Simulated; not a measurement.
`C=N[SiH](O)[GaH2]` and `C[SiH](O)[GaH2]` differ in one atom or group.

PBE0-D4/def2-TZVP geometries, multiplicity 1. Each molecule was computed in one conformer, which needn't be the lowest.

Scalar relativity is left out up to krypton.

```
                                        property  `C=N[SiH](O)[GaH2]`
             LUMO energy (B3LYP/def2-TZVPP) / eV                -2.37
             HOMO energy (B3LYP/def2-TZVPP) / eV                -6.57
         HOMO–LUMO gap (ωB97M-V/def2-TZVPP) / eV                 8.47
           HOMO energy (ωB97M-V/def2-TZVPP) / eV                -8.86
size of the dipole moment (B3LYP/def2-TZVPP) / D                 1.37
              HOMO energy (PBE0/def2-TZVPP) / eV                -6.75
```

**Question.** Give the same properties after the change, and the shifts. (Estimate.)

**Answer.** The calculation gave: 
| property | `C[SiH](O)[GaH2]` | shift |
| --- | --- | --- |
| LUMO energy (B3LYP/def2-TZVPP) / eV | -2.24 | 0.13 |
| HOMO energy (B3LYP/def2-TZVPP) / eV | -6.98 | -0.41 |
| HOMO–LUMO gap (ωB97M-V/def2-TZVPP) / eV | 8.94 | 0.47 |
| HOMO energy (ωB97M-V/def2-TZVPP) / eV | -9.19 | -0.33 |
| size of the dipole moment (B3LYP/def2-TZVPP) / D | 1.91 | 0.54 |
| HOMO energy (PBE0/def2-TZVPP) / eV | -7.16 | -0.41 |

With PBE0 the HOMO falls by 0.41 eV and the LUMO rises by 0.13 eV, so the gap widens by about 0.54 eV. PBE moves the HOMO by -0.53 eV and ωB97M-V by -0.33 eV. Dipoles are sizes alone; their direction can turn.

B3LYP here is the variant with VWN-RPA as its local correlation; programs differ in this.

Wall times of runs on species here (11 atoms): PBE0-D4/def2-TZVPP single point (2 runs), 6.5 s each on 2 threads; PBE0-D4/def2-TZVP vibrational analysis (2 runs), 2.2 to 4.6 min each on 2 threads, plus one NVIDIA H100 GPU for one of the runs. They ran on AMD EPYC 7R13 or Arm Neoverse V1. The hosts and some GPUs were shared, and the program was a development build.
